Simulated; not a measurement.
The numbers below are computed, except where a source is named.
All-electron atom: Sb3+ in [Kr] 4d10 5s2.

Level of theory: scalar-relativistic Kohn-Sham, PBE, spin-polarised, spherical densities, point nucleus (a radial shooting solver on a logarithmic mesh with Libxc functionals).

Energy parts (eV):
part                       energy
total                 -176320.564
kinetic                184419.647
electron-nucleus      -425033.285
Hartree                 68900.085
exchange-correlation    -4607.010

Orbitals (lengths in bohr, moments of r in powers of bohr):
orbital  occ.  eigenvalue (eV)      <r^4>   <1/r>
1s          2        -30335.82  3.125e-06   54.32
2s          2        -4641.406  0.0005397   12.41
2p          6        -4169.784  0.0003889   11.92
3s          2        -933.7934    0.02376   4.423
3p          6        -780.0636    0.02508   4.209
3d         10        -545.5314    0.02250   3.977
4s          2        -178.3045     0.7399   1.758
4p          6        -131.2330      1.053   1.602
4d         10         -62.7760      2.616   1.302
5s          2         -38.9060      30.74  0.6414

The highest occupied level is 5s at -38.906 eV. Summed over all electrons, <r^2> = 29.99 bohr^2, which gives a Langevin (diamagnetic) susceptibility term of -23.8 x 10^-6 cm^3/mol.

Run time: the run behind this took 0.2 s on one thread of Arm Neoverse V2. The host was shared, so the time is rough.
